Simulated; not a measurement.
Consider the redistribution: `[F][Ge]([F])([F])[Cl]` + `N#[C][SnH3]` → `N#[C][Ge]([F])([F])[Cl]` + `[F][SnH3]`.

Program: an electronic-structure code. Geometries: PBE0-D4/def2-TZVP. ΔE: electronic, gas phase. CCSD(T)/CBS is the MP2 limit (def2-TZVPP, def2-QZVPP) plus CCSD(T) − MP2 in def2-TZVPP, frozen cores. DFT in def2-TZVPP. def2 core potentials past Kr. For Ge, Sn outer-core shells are correlated without core-valence functions, which leaves a few kJ/mol of doubt a bond. Scalar relativity is left out up to krypton.

```tsv
level	ΔE (kJ/mol)
r2SCANh-D4	34.1
B2PLYP	33.2
PBE	27.1
r2SCAN	32.5
PBE0	33.4
r2SCAN0	37.2
CAM-B3LYP	32.2
CCSD(T)/def2-TZVPP	40.8
```

Problem. What does CCSD(T)/CBS give? (Best estimate.)

Solution. The calculation gave: +33.1 kJ/mol. The listed levels differ from it by 1.0, 0.1, -6.0, -0.6, 0.3, 4.1, -0.9, 7.7 kJ/mol.

Problem. What do rigid-rotor, harmonic-oscillator terms from PBE0-D4/def2-TZVP frequencies (298.15 K, 1 bar) make of the CCSD(T)/CBS value? (Estimate.)

Solution. The program gave: ΔZPE = -0.7 kJ/mol, ΔH = +32.6 kJ/mol, ΔS = 10 J/(mol·K), ΔG = +29.7 kJ/mol.

Largest T1 diagnostic among the species: 0.014.

From r2SCAN to r2SCAN0 (25 % exact exchange), in def2-TZVPP and without D4, ΔE moves by +4.8 kJ/mol. At CCSD(T), def2-SVP lies +5.7 kJ/mol from the extrapolated value and def2-TZVPP +7.7 kJ/mol. Leaving LDA and LC-ωPBE aside and taking each functional with its dispersion term where it has one, the values, not all of them listed here, spread over 16.9 kJ/mol, from BLYP-D4 to PBE-QIDH. LDA lies +6.6 kJ/mol from PBE without D4.

CCSD(T)/CBS has its own doubt, a few kJ/mol and more with outer-core shells, so smaller differences from it don't rank the levels.

Wall-clock times of runs on species here (5 to 6 atoms): BLYP-D4/def2-TZVPP single point (4 runs), 0.85 to 1.8 s each; PBE0-D4/def2-TZVPP single point (4 runs), 0.85 to 2 s each; CCSD(T)/def2-SVP single point (4 runs), 0.85 to 4 s each; MP2/def2-QZVPP single point (4 runs), 3.6 to 12 s each; CCSD(T)/def2-TZVPP single point (4 runs), 7.5 to 40 s each; PBE0-D4/def2-TZVP vibrational analysis (4 runs), 22 to 60 s each. They ran on 2 to 4 threads of Intel Xeon 6975P-C (where recorded). Some hosts were shared, and the program was a development build.
